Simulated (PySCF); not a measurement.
Isomers of C5H9O2P. Method used: TDDFT CAM-B3LYP/def2-SVPD, vertical, gas phase, core orbitals frozen in the response (PySCF 2.14.0, density-fitted response routines). Geometries: GFN2-xTB; one conformer of each isolated species. Triplets are in the Tamm–Dancoff approximation.

A. `COC1=CC[P@H](=O)C1`
B. `CC(=O)P1(=O)CCC1`
C. `COC1=CCC[P@H]1=O`
D. `CC#C[P@@](CC)(=O)O`

Lowest singlet levels (six at most, fewer where fewer were computed) with oscillator strengths:

1. 204 nm (f 0.000); 195 nm (f 0.001); 194 nm (f 0.001); 172 nm (f 0.007); 168 nm (f 0.013); 165 nm (f 0.003); T1 5.09 eV
2. 344 nm (f 0.001); 217 nm (f 0.029); 199 nm (f 0.001); 183 nm (f 0.002); 173 nm (f 0.011); 166 nm (f 0.016); T1 3.05 eV
3. 193 nm (f 0.016); 186 nm (f 0.151); 178 nm (f 0.006); 171 nm (f 0.025); 169 nm (f 0.013); 167 nm (f 0.044); T1 4.39 eV
4. 209 nm (f 0.189); 195 nm (f 0.021); 193 nm (f 0.002); 188 nm (f 0.008); 183 nm (f 0.019); 168 nm (f 0.012); T1 3.78 eV

Question: Which spectrum belongs to which structure?

Answer: 1 = D, 2 = B, 3 = A, 4 = C.
- A: S1 at 6.41 eV, HOMO→LUMO (89%); Löwdin shares by element: HOMO carbon 62% or more, oxygen 20% or more (atoms not listed hold the other 18%); LUMO carbon 36% or more, hydrogen 18% or more (atoms not listed hold the other 46%); HOMO -8.26 and LUMO 1.07 eV.
- B: S1 at 3.61 eV, HOMO→LUMO (91%); Löwdin shares by element: HOMO oxygen 53%, carbon 13% or more, phosphorus 11% (atoms not listed hold the other 22%); LUMO carbon 44% or more, oxygen 30% or more, phosphorus 10% (atoms not listed hold the other 16%); HOMO -8.50 and LUMO -0.52 eV.
- C: S1 at 5.92 eV, HOMO→LUMO (94%); Löwdin shares by element: HOMO carbon 54% or more, oxygen 26% or more (atoms not listed hold the other 20%); LUMO carbon 51% or more, phosphorus 15%, hydrogen 6% or more (atoms not listed hold the other 28%); HOMO -8.15 and LUMO 0.69 eV.
- D: S1 at 6.08 eV, HOMO→LUMO (43%), HOMO→LUMO+1 (10%); Löwdin shares by element: HOMO carbon 56% or more, oxygen 33% or more; LUMO carbon 37% or more, oxygen 15% or more, phosphorus 12% (atoms not listed hold the other 36%); HOMO -9.33 and LUMO 0.94 eV.

Timing: 4 timed runs behind this (TDDFT CAM-B3LYP/def2-SVPD; inputs of 17 atoms) needed 62 to 71 s of wall time each, on one thread of Arm Neoverse V1 or Intel Xeon Platinum 8488C. The hosts were shared, so the times are rough.
